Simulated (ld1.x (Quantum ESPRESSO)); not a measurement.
**Building the PAW potential for Eu (PBE, non-relativistic).**

Input for ld1.x (Quantum ESPRESSO) 7.5:

```
&input
   title='Eu', zed=63., rel=0, dft='PBE', iswitch=3,
   config='[Xe] 4f7 5d0 6s1 6p0',
   nld=4, rlderiv=4.45, eminld=-4.0, emaxld=5.0, deld=0.02
 /
 &inputp
   pseudotype=3, lpaw=.true., tm=.true., lloc=-1, rcloc=1.05,
   nlcc=.true., new_core_ps=.true.,
   which_augfun='PSQ', rmatch_augfun_nc=.true.,
   file_pseudopw='Eu.UPF', file_wfcaegen='ae.wfc', file_wfcncgen='nc.wfc', file_beta='beta', file_chi='chi', file_wfcusgen='us.wfc'
 /
8
6S  1  0   1.00   0.00  1.35  1.80  0.0
6S  1  0   0.00   0.05  1.35  1.80  0.0
5P  2  1   6.00   0.00  2.25  2.60  0.0
6P  3  1   0.00   0.00  2.25  2.60  0.0
5D  3  2   0.00   0.00  3.15  4.10  0.0
5D  3  2   0.00   4.35  3.15  4.10  0.0
4F  4  3   7.00   0.00  1.15  1.35  0.0
4F  4  3   0.00   1.60  1.15  1.35  0.0
 &test
   configts(1)='4f7 5p6 5d0 6s1 6p0'
 /
```

Command:

```bash
ld1.x < Eu.in > Eu.out
```

Resulting log (shortened: banner, matrices, multipoles, cross overlaps and the repeated all-electron block are left out):

```
[... start of the log left out ...]

       Zero norm: self consistency problem; state:  4 (l=  0, j=0.0)
       Zero norm: self consistency problem; state:  4 (l=  0, j=0.0)

       Warning: n=2, l=1 expected 0 nodes, found 1
       Setting wfc to zero for this iteration
       (This warning will only be printed once per wavefunction)

       Zero norm: self consistency problem; state:  4 (l=  0, j=0.0)
       Zero norm: self consistency problem; state:  4 (l=  0, j=0.0)
       Zero norm: self consistency problem; state:  4 (l=  0, j=0.0)
       Zero norm: self consistency problem; state:  4 (l=  0, j=0.0)
       Zero norm: self consistency problem; state:  4 (l=  0, j=0.0)
       Zero norm: self consistency problem; state:  4 (l=  0, j=0.0)
       Zero norm: self consistency problem; state:  4 (l=  0, j=0.0)
       Zero norm: self consistency problem; state:  4 (l=  0, j=0.0)
       Zero norm: self consistency problem; state:  4 (l=  0, j=0.0)
       Zero norm: self consistency problem; state:  4 (l=  0, j=0.0)
       Zero norm: self consistency problem; state:  4 (l=  0, j=0.0)
       Zero norm: self consistency problem; state:  4 (l=  0, j=0.0)
       Zero norm: self consistency problem; state:  4 (l=  0, j=0.0)
       Zero norm: self consistency problem; state:  4 (l=  0, j=0.0)
       Zero norm: self consistency problem; state:  4 (l=  0, j=0.0)
       Zero norm: self consistency problem; state:  4 (l=  0, j=0.0)
       Zero norm: self consistency problem; state:  4 (l=  0, j=0.0)
       Zero norm: self consistency problem; state:  4 (l=  0, j=0.0)
       Zero norm: self consistency problem; state:  4 (l=  0, j=0.0)
       Zero norm: self consistency problem; state:  4 (l=  0, j=0.0)
       Zero norm: self consistency problem; state:  4 (l=  0, j=0.0)

 %%%%%%%%%%%%%%%%%%%%%%%%%%%%%%%%%%%%%%%%%%%%%%%%%%%%%%%%%%%%%%%%%%%%%%%%%%%%%%
     Error in routine run_pseudo (1):
     Errors in PS-KS equation
 %%%%%%%%%%%%%%%%%%%%%%%%%%%%%%%%%%%%%%%%%%%%%%%%%%%%%%%%%%%%%%%%%%%%%%%%%%%%%%

     stopping ...
```

The run stopped because the pseudo-atom solver did not find the valence states with the expected number of nodes, which is the usual sign of a ghost state.

The run took about 0.92 s on one core of a shared server CPU.
